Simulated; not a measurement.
Species: the oxygen ion O6+. Configuration: 1s1 2p1 (not the ground configuration). All-electron calculation, Dirac Kohn-Sham, PBE, spin-unpolarised, spherical densities, finite nucleus; open shells fill j = l - 1/2 first; Fermi nuclear charge, rms radius 2.6991 fm. Program: a radial shooting solver on a logarithmic mesh with Libxc functionals.

Unscreened Slater integrals over Kohn-Sham orbitals (hartree). Large and small components are both included. Empty in this configuration: 2s1/2.

integral           value
F0(2p1/2,2p1/2)   1.2897
F0(2p1/2,1s1/2)   1.7459
G1(2p1/2,1s1/2)  0.31676
F0(2p1/2,2s1/2)   1.1770
G1(2p1/2,2s1/2)  0.66846
F0(1s1/2,1s1/2)   4.9342
F0(1s1/2,2s1/2)   1.5466
G0(1s1/2,2s1/2)  0.15065
F0(2s1/2,2s1/2)   1.1059

Run time: the run behind this took 0.05 s of wall time on one thread (processor not recorded).
